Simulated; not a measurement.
Species: neutral meitnerium. Configuration: [Rn] 5f14 7s2 6d(up 4, down 3) (spins set by hand, not the high-spin state). Method: scalar-relativistic Kohn-Sham, PBE, spin-polarised, spherical densities, finite nucleus; Fermi nuclear charge, rms radius 6.02 fm (estimated from 0.836 A^(1/3) + 0.57 fm); computed with a radial shooting solver on a logarithmic mesh with Libxc functionals.

Normalised radial functions P(r) = r R(r), r in bohr:

r,5f up,6d down
0.001012,0.0000,0.0000
0.001609,0.0000,0.0001
0.002579,0.0000,0.0002
0.004135,0.0000,0.0008
0.006577,0.0001,0.0027
0.01054,0.0006,0.0085
0.0169,0.0030,0.0253
0.02688,0.0139,0.0651
0.0431,0.0583,0.1363
0.0691,0.1990,0.1856
0.1099,0.4855,0.0641
0.1762,0.7104,-0.2137
0.2825,0.2405,-0.1103
0.4492,-0.8466,0.3452
0.7202,-1.2368,0.0675
1.155,-0.6655,-0.6471
1.836,-0.1664,-0.7438
2.944,-0.0166,-0.4069
4.72,-0.0005,-0.1244
7.507,0.0000,-0.0191

5f up: eigenvalue -50.050 eV, 1 radial node at r = 0.315 bohr, <r> = 0.776 bohr, 90 % of the charge inside 1.18 bohr. 6d down: eigenvalue -5.618 eV, 3 radial nodes at r = 0.123, 0.315, 0.752 bohr, <r> = 2.00 bohr, 90 % of the charge inside 3.11 bohr.

Cost: the calculation behind this took 0.36 s of wall time on one thread (processor not recorded).
